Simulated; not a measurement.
Reactions of C2H6O2Sn, SMILES `OC(O)=[CH][SnH3]`.

Program: an electronic-structure code. Geometries: PBE0-D4/def2-TZVP. ΔE: electronic, gas phase. CCSD(T)/CBS is the MP2 limit (def2-TZVPP, def2-QZVPP) plus CCSD(T) − MP2 in def2-TZVPP, frozen cores. This one scheme is used for every species, atoms too. Functionals use def2-TZVPP. Open shells (•) are unrestricted, without spin–orbit coupling. Spin–orbit coupling would lower the free atoms: a little for C, O; strongly for Sn. Elements past krypton have def2 core potentials. Bonds to Ga, Sn are less sure, by a few kJ/mol each and by 10 to 20 or more in all where they break to atoms, as the def2 sets lack core-valence functions. Scalar relativity is left out up to krypton. Each species was taken in one conformer, which may not be the lowest.

```csv
reaction,CCSD/CBS(def2) (kJ/mol),PBE0-D4 (kJ/mol),ωB97X-V (kJ/mol)
`OC(O)=[CH][SnH3]` + `[F][GaH2]` → `[GaH2][SnH3]` + `OC(O)=CF`,143,129,141
`OC(O)=[CH][SnH3]` → 2 C• + 6 H• + 2 O• + Sn•,3799,3857,3873
`OC(O)=[CH][SnH3]` + `OCF` → `FC[O][SnH3]` + `C=C(O)O`,-29,-21,-31
`OC(O)=[CH][SnH3]` + `COC(C)=N` → `CO[C](=N)[SnH3]` + `CC=C(O)O`,59,56,57
`OC(O)=[CH][SnH3]` + `CN[SiH3]` → `[SiH3][NH][SnH3]` + `CC=C(O)O`,-50,-43,-46
```

(1) Give the CCSD(T)/CBS values in the same order. (Estimate.)

Largest T1 diagnostic: 0.014, for `[F][GaH2]`.

Results:

(1) The program gave: 147, 3873, -27, 58, -49 kJ/mol.

Wall times of runs on species here (4 to 12 atoms): PBE0-D4/def2-TZVPP single point (12 runs), 0.9 to 7 s each; PBE0-D4/def2-TZVP vibrational analysis (9 runs), 24 s to 3.2 min each. They ran on 2 to 4 threads of various AMD EPYC, Arm Neoverse and Intel Xeon processors (where recorded). Some hosts were shared with other jobs. The program was a development build.
